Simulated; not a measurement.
`C=[N][AlH2]` + `C[SiH2]N` → `C=[N][AlH][NH2]` + `C[SiH3]` at 400 K and 1 bar (redistribution).

Calculated with an electronic-structure code (gas phase, PBE0-D4/def2-TZVP geometries, no zero-point term in ΔE). CCSD(T)/CBS is the MP2 limit (def2-TZVPP, def2-QZVPP) plus CCSD(T) − MP2 in def2-TZVPP, frozen cores. This one scheme is used for every species. One conformer a species, not always the lowest.

```json
{"species": "`C=[N][AlH2]`", "CCSD(T)/CBS energy (Eh)": "-337.15304", "H − E (kJ/mol)": "136.8", "S (J/(mol·K))": "301.9"}
{"species": "`C[SiH2]N`", "CCSD(T)/CBS energy (Eh)": "-386.08232", "H − E (kJ/mol)": "236.0", "S (J/(mol·K))": "334.0"}
{"species": "`C=[N][AlH][NH2]`", "CCSD(T)/CBS energy (Eh)": "-392.51195", "H − E (kJ/mol)": "194.0", "S (J/(mol·K))": "359.5"}
{"species": "`C[SiH3]`", "CCSD(T)/CBS energy (Eh)": "-330.73916", "H − E (kJ/mol)": "180.9", "S (J/(mol·K))": "277.1"}
```

H − E and S are ideal-gas, rigid-rotor, harmonic terms from PBE0-D4/def2-TZVP, for one conformer and one mirror image of each species. 1 Eh = 2625.50 kJ/mol, R = 8.31446 J/(mol·K).

Question: By hand: ΔE, ΔH, ΔS and ΔG.

Answer: ΔE = (-392.51195) + (-330.73916) − (-337.15304) − (-386.08232) = -0.01575 Eh = -41.4 kJ/mol. Δ(H − E) = 194.0 + 180.9 − 136.8 − 236.0 = 2.1, so ΔH = -39.3 kJ/mol. ΔS = 359.5 + 277.1 − 301.9 − 334.0 = 0.7 J/(mol·K). ΔG = -39.3 − 400 × (0.7)/1000 = -39.6 kJ/mol.

Question: By hand: the equilibrium constant, and the temperature at which ΔG would vanish if ΔH and ΔS stayed fixed.

Answer: log₁₀ K = −ΔG/(RT ln 10) = 5.2. ΔH and −TΔS have one sign here, so there is no such temperature.

The number of gas molecules stays the same, so ΔS is small and ΔH decides. A doubt of 5 kJ/mol in ΔE shifts log₁₀ K by 0.7 here. Other conformers and mirror images would add mixing entropy, several J/(mol·K) or more a flexible species. These are equilibria of isolated gas molecules and say nothing of rates. Largest T1 diagnostic: 0.015 (customary marks: 0.02 for closed shells, 0.045 for open ones).

ΔS is within the doubt of such terms, so its sign, and with it that verdict, could turn.

Wall-clock times of runs on species here (7 to 10 atoms): PBE0-D4/def2-TZVPP single point (4 runs), 0.7 to 2.9 s each on 2 to 4 threads; PBE0-D4/def2-TZVP relaxation (4 runs), 2.9 to 24 s each on 2 to 4 threads; MP2/def2-QZVPP single point (3 runs), 8.5 to 18 s each on 2 threads; CCSD(T)/def2-TZVPP single point (4 runs), 3.9 to 65 s each on 2 to 4 threads; PBE0-D4/def2-TZVP vibrational analysis (4 runs), 18 s to 2 min each on 2 to 4 threads. They ran on Arm Neoverse V1 or Arm Neoverse V2 (where recorded). Some hosts were shared with other jobs. The program was a development build.
